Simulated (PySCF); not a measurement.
Cards and structures have been mixed up. Pair them.

Structures:
1. `C=C(F)C(F)(F)C(F)(F)F` (C4H2F6)
2. `BB(C)C` (C2H8B2)
3. `CN(C=O)C(C)(C)C` (C6H13NO)
4. `B(F)O` (BFH2O)

Card P (geometry PBE0-D3(BJ)/def2-SVP):
- Rotational constants A, B, C: 2.985, 1.526, 1.312 GHz
- Static isotropic polarisability (wB97X-D/def2-SVPD): 84.5 au
- Point group: Cs
- HOMO energy (wB97X-D/def2-SVPD): -8.82 eV
- Lowest singlet excitation (TDDFT wB97X-D/def2-SVPD): 5.68 eV (218 nm, f = 0.001)
- Strongest line among the 6 lowest singlet transitions (TDDFT wB97X-D/def2-SVPD): S2 at 6.90 eV (180 nm, f = 0.197)

Card Q (geometry PBE0-D3(BJ)/def2-SVP):
* Rotational constants A, B, C: 1.875, 1.189, 1.095 GHz
* Static isotropic polarisability (PBE0/def2-SVPD): 53.6 au
* Lowest triplet excitation (Tamm–Dancoff) (TDA PBE0/def2-SVPD): 4.25 eV
* 13C chemical shifts (computed TMS as zero) by class (GIAO KT3/pcSseg-1): 154.1 (1 C), 121.9 (1 C), 109.3 (1 C), 93.0 (1 C) ppm
* Dipole moment (PBE0/def2-SVPD): 2.23 D

Card R (geometry PBE0-D3(BJ)/def2-TZVP):
* Rotational constants A, B, C: 64.152, 10.515, 9.034 GHz
* Point group: Cs
* Dipole moment (B97-2/pcSseg-2): 1.05 D
* HOMO energy (B97-2/pcSseg-2): -10.19 eV
* Isotropic shieldings of nuclei other than C and H, by class (GIAO B97-2/pcSseg-2): 76 (1 B), 201 (1 O), 260 (1 F) ppm

Card S (geometry PBE0-D3(BJ)/def2-SVP):
- Rotational constants A, B, C: 7.471, 7.121, 3.943 GHz
- Static isotropic polarisability (wB97X-D/def2-SVPD): 55.9 au
- Strongest line among the 10 lowest singlet transitions (TDDFT wB97X-D/def2-SVPD): S7 at 8.34 eV (149 nm, f = 0.164)
- HOMO energy (wB97X-D/def2-SVPD): -9.59 eV
- Dipole moment (wB97X-D/def2-SVPD): 0.69 D

Species are written as SMILES; each is one conformer at its optimised geometry, gas phase, non-relativistic unless stated. Electronic properties by PySCF. NMR classes are plain means over equivalent atoms (diastereotopic ones count apart unless rotation or inversion swaps them), as if these changed places fast.

Question: Which card belongs to which structure?

Answer: P = 3, Q = 1, R = 4, S = 2. What ties each card to its structure:
- 1 (card Q), C4H2F6, monoisotopic mass 164.0 u, 10 heavy atoms: 4 C in 4 classes; the least shielded carbon (154.1 ppm) is a vinylic C–F carbon; an asymmetric top with C = 1.095 GHz, the lowest such constant on the cards; polarisability 53.6 au for 80 electrons; dipole 2.23 D.
- 2 (card S), C2H8B2, monoisotopic mass 54.1 u, 4 heavy atoms: an asymmetric top with C = 3.943 GHz; polarisability 55.9 au for 30 electrons; dipole 0.69 D.
- 3 (card P), C6H13NO, monoisotopic mass 115.1 u, 8 heavy atoms: an asymmetric top with C = 1.312 GHz; polarisability 84.5 au for 64 electrons.
- 4 (card R), BFH2O, monoisotopic mass 48.0 u, 3 heavy atoms: an asymmetric top with C = 9.034 GHz, the highest such constant on the cards; dipole 1.05 D.

Wall time of the runs: B97-2/pcSseg-2 NMR shielding (5 atoms), 6.5 s; PBE0-D3(BJ)/def2-TZVP geometry optimisation (5 atoms), 26 s; KT3/pcSseg-1 NMR shielding (12 atoms), 32 s; TDDFT wB97X-D/def2-SVPD (2 runs, 12 to 21 atoms), 18 to 85 s each; PBE0-D3(BJ)/def2-SVP geometry optimisation (3 runs, 12 to 21 atoms), 8.5 s to 1.7 min each; TDDFT PBE0/def2-SVPD (12 atoms), 91 s. They ran on one thread of Arm Neoverse N1 (where recorded). This isn't a like-for-like benchmark. Some hosts were shared with other jobs, which can slow a run.
